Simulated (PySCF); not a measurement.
Two-component Hartree-Fock for Md⁸⁰⁺ (mendelevium, charge +80)

Start: [Ar] 3d3; 3d3/2 filled at m_j = -1/2, +1/2, +3/2. Calculated with PySCF 2.14 in an even-tempered Gaussian basis (14 s from 33 bohr⁻², ratio 2.8; 13 p from 43 bohr⁻², ratio 2.8; 8 d from 43 bohr⁻², ratio 2.8; 3 f from 140 bohr⁻², ratio 3): generalised Hartree-Fock with the X2C-1e Hamiltonian and a Gaussian nucleus; one run each with spin-orbit coupling (SO) switched off, then screened by Boettger's factors.

| spinor shell | electrons | ε, spin-free (eV) | ε, screened SO (eV) | weight of nominal j (screened SO) | rms radius, screened SO (bohr) |
| --- | --- | --- | --- | --- | --- |
| 1s1/2 | 2 | -153527.9 | -153372.1 | 1.000 | 0.0131 |
| 2s1/2 | 2 | -35412.0 | -35356.1 | 1.000 | 0.0531 |
| 2p1/2 | 2 | -29787.2 | -34474.6 | 1.000 | 0.0440 |
| 2p3/2 | 4 | -29787.2 | -28231.1 | 1.000 | 0.0545 |
| 3s1/2 | 2 | -13594.6 | -13576.9 | 1.000 | 0.132 |
| 3p1/2 | 2 | -11988.5 | -13233.2 | 1.000 | 0.124 |
| 3p3/2 | 4 | -11988.5 | -11557.9 | 1.000 | 0.143 |
| 3d3/2 | 3 | -10978.1 | -11150.3 | 1.000 | 0.121 |

```
   quantity     spin-free   screened SO
E (hartree)  -27789.86038  -27968.22253
        M_J           3/2           3/2
       ⟨J²⟩         6.750         3.751
       ⟨L²⟩        12.000         7.571
       ⟨S²⟩         3.750         2.225
```

Each row is a mean over spinors that exchange with the open shell spreads, by up to 39.858 eV (3p1/2).

Breit and QED terms are absent; they matter most for the inner s and p1/2 levels.

Densities and radii are taken from the X2C orbitals without a picture-change correction, which distorts them close to the nucleus.

Without spin-orbit coupling the j labels of p, d and f shells carry no meaning; the spin-free column gives the mean over the occupied spinors of each nl shell, and its ⟨J²⟩ belongs to a mixture of degenerate components.

Time and hardware: of two timed runs behind this, the shorter took 6.2 s of wall time and the longer 13 s, on one thread of Arm Neoverse V1. The hosts were shared with other jobs. Work shared with other runs, such as the integrals, isn't counted.
